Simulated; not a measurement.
A set of 12 reactions (group exchange), with CCSD(T)/CBS values in kJ/mol:

| reaction | ΔE |
| --- | --- |
| `B[SiH2]C(O)F` + `[CH3][AlH][CH3]` → `B[SiH2][CH2][AlH][CH3]` + `OCF` | -38.6 |
| `OCB(F)[SiH2]Cl` + `CCSS` → `CCS[SiH2]Cl` + `OCB(F)S` | -189.2 |
| `[OH][Y]([OH])[F]` + CH₄ → `[CH3][Y]([OH])[OH]` + H–F | 255.8 |
| `CC[NH][GaH2]` + `OBO` → `CB(O)O` + `C[NH][GaH2]` | -25.3 |
| `[SiH3][NH][SnH3]` + `CC=O` → `C[C](=O)[SnH3]` + `N[SiH3]` | 32.6 |
| `F[SiH2]C(F)[SiH3]` + `[O]1[SiH2][S][GaH]1` → `[SiH3][Ga]1[O][SiH2][S]1` + `FC[SiH2]F` | -45.1 |
| `CSC(F)(F)F` + `[CH3][Ge][F]` → `C[CH2][Ge][F]` + `FC(F)(F)S` | 14.1 |
| `[CH3][Y]([OH])[OH]` + CH₄ → `[CH3][Y]([CH3])[OH]` + H₂O | 206.3 |
| `BB[SiH2]F` + GeH₄ → `B[BH][GeH3]` + `F[SiH3]` | -12.7 |
| `CC[O][GeH]([CH3])[F]` + `CCC(C)C` → `CCC(C)(C)CC` + `[CH3][GeH]([OH])[F]` | -47.0 |
| `[BH2][InH][CH2]F` + SiH₄ → `F[CH2][InH][SiH3]` + BH₃ | -32.3 |
| `C=CB(C=C)C=C` + `C=COC` → `C=CCOC=C` + `C=CBC=C` | 38.1 |

Isolated molecules relaxed with PBE0-D4/def2-TZVP; ΔE leaves out vibrations. CCSD(T)/CBS is the MP2 limit (def2-TZVPP, def2-QZVPP) plus CCSD(T) − MP2 in def2-TZVPP, frozen cores. This one scheme is used for every species. DFT in def2-TZVPP. B3LYP here is the variant with VWN-RPA as its local correlation; programs differ in this. def2 core potentials past Kr. For Ga, Ge, In, Sn, Y outer-core shells are correlated without core-valence functions, which leaves a few kJ/mol of doubt a bond. Scalar relativity is left out up to krypton. Each species was taken in one conformer, which may not be the lowest.

Give the mean, mean absolute and largest difference (level minus CCSD(T)/CBS, kJ/mol) for: PBE-D4, r2SCAN-D4, PBE0-D4, B3LYP-D4, ωB97M-V, B2PLYP, PBE, r2SCAN, B3LYP, SCS-MP2/def2-TZVPP, CCSD/def2-TZVPP, CCSD(T)/def2-TZVPP, HF/def2-QZVPP, MP2/CBS(def2). (Best estimate.)

Computed: 
```
             level  mean  mean absolute  largest
            PBE-D4   0.9            5.9    -17.2
         r2SCAN-D4   1.7            4.3     12.3
           PBE0-D4  -0.2            3.9     -8.8
          B3LYP-D4   3.8            5.5     13.2
           ωB97M-V   1.9            3.3      8.1
            B2PLYP   3.5            4.8     14.7
               PBE   1.8            7.5    -18.0
            r2SCAN   2.0            4.7     12.9
             B3LYP   5.2            8.6     26.8
SCS-MP2/def2-TZVPP   1.4            3.2      8.4
   CCSD/def2-TZVPP   0.5            2.2      4.7
CCSD(T)/def2-TZVPP  -0.3            1.5     -4.5
     HF/def2-QZVPP   7.6           10.3     32.9
     MP2/CBS(def2)  -1.1            3.9    -10.6
```

The largest T1 diagnostic in the set is 0.015, for `C[C](=O)[SnH3]` (customary mark 0.02).

CCSD(T)/CBS is a level of theory with its own doubt, and the functionals carry their triple-zeta basis error, so these figures describe this set and don't rank the functionals.

Wall times of runs on species here (2 to 23 atoms): PBE-D4/def2-TZVPP single point (46 runs), 0.2 to 22 s each on 2 to 4 threads, plus one NVIDIA H100 GPU for 5 of the runs; B3LYP-D4/def2-TZVPP single point (46 runs), 0.25 to 21 s each on 2 to 4 threads, plus one NVIDIA H100 GPU for 5 of the runs; MP2/def2-QZVPP single point (33 runs), 4.3 to 59 s each on 2 to 4 threads, plus one NVIDIA H100 GPU for 5 of the runs; PBE0-D4/def2-TZVP vibrational analysis (34 runs), 0.8 s to 5.7 min each on 2 to 4 threads, plus one NVIDIA H100 GPU for one of the runs. They ran on various AMD EPYC, Arm Neoverse and Intel Xeon processors (where recorded). Some hosts and some GPUs were shared, and the program was a development build.
